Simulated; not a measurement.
Reactions of `FCCCl`.

Program: an electronic-structure code. Geometries: PBE0-D4/def2-TZVP. ΔE: electronic, gas phase. CCSD(T)/CBS adds triple-zeta CCSD(T) − MP2 to the extrapolated MP2 energy (def2 sets, frozen cores). Small cases extrapolate CCSD(T) itself. Functionals use def2-TZVPP. Elements past krypton have def2 core potentials. For I outer-core shells are correlated without core-valence functions, which leaves a few kJ/mol of doubt a bond. Each species was taken in one conformer, which may not be the lowest.

```csv
reaction,CCSD(T)/CBS(def2) (kJ/mol)
`FCCCl` + HI → `ClCI` + `CF`,30
`FCCCl` + H–F → `FCCl` + `CF`,64
`FCCCl` + H₂ → `CCF` + HCl,-85
`FCCCl` + BH₃ → `BCCCl` + H–F,-96
`FCCCl` + `[SiH3]CS` → `FCSC[SiH3]` + `CCl`,8
`FCCCl` + `NC=O` → `O=CNCF` + `CCl`,9
`FCCCl` + `OCF` → `FCCOCF` + HCl,?
`FCCCl` + `BO` → `OBCCCl` + H–F,?
```

Problem. Fill in the missing values. (Estimate.)

Solution. Computed: `FCCCl` + `OCF` → `FCCOCF` + HCl: +12.6 kJ/mol; `FCCCl` + `BO` → `OBCCCl` + H–F: -96.1 kJ/mol.

Largest T1 diagnostic: 0.016, for `NC=O`.

Extrapolated directly: `FCCCl` + H–F → `FCCl` + `CF`.

Wall times of runs on species here (2 to 12 atoms): PBE0-D4/def2-TZVPP single point (20 runs), 0.05 to 4 s each; PBE0-D4/def2-TZVP vibrational analysis (17 runs), 0.15 s to 2.4 min each. They ran on 2 to 4 threads of various AMD EPYC, Arm Neoverse and Intel Xeon processors (where recorded). Some hosts were shared with other jobs. The program was a development build.
